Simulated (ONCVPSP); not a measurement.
**Building the ONCV potential for I (Z = 53) (PBE, scalar-relativistic).**

* Element: iodine (I)
* Generator: ONCVPSP 4.0.1
* Type: optimised norm-conserving Vanderbilt (ONCV)
* Functional: PBE
* Relativity: scalar-relativistic
* Frozen core: [Kr]
* Valence charge: 17
* Reference configuration: 4d10 5s2 5p5
* Partial waves: 5s: rc 1.45 bohr, ncon 4, nbas 7, qcut 4.9 1/bohr, 1 projector; 5p: rc 1.30 bohr, ncon 4, nbas 8, qcut 6.5 1/bohr, local; 4d: rc 1.30 bohr, ncon 4, nbas 8, qcut 10 1/bohr, 2 projectors, debl 1.2 Ha
* Local potential: the p channel
* Core correction: Teter function, fcfact 3.5, rcfact 1.75

Problem. Is a potential produced?

Solution. No. ONCVPSP 4.0.1 stopped with "ERROR pspot: first pseudo wave function has node, program will stop": the optimised pseudo-wave of the first projector has a node, so the radial equation cannot be inverted for a potential. It happened in the s channel.

The ONCVPSP run behind this lasted 0.2 s of wall time on one thread (processor not recorded).
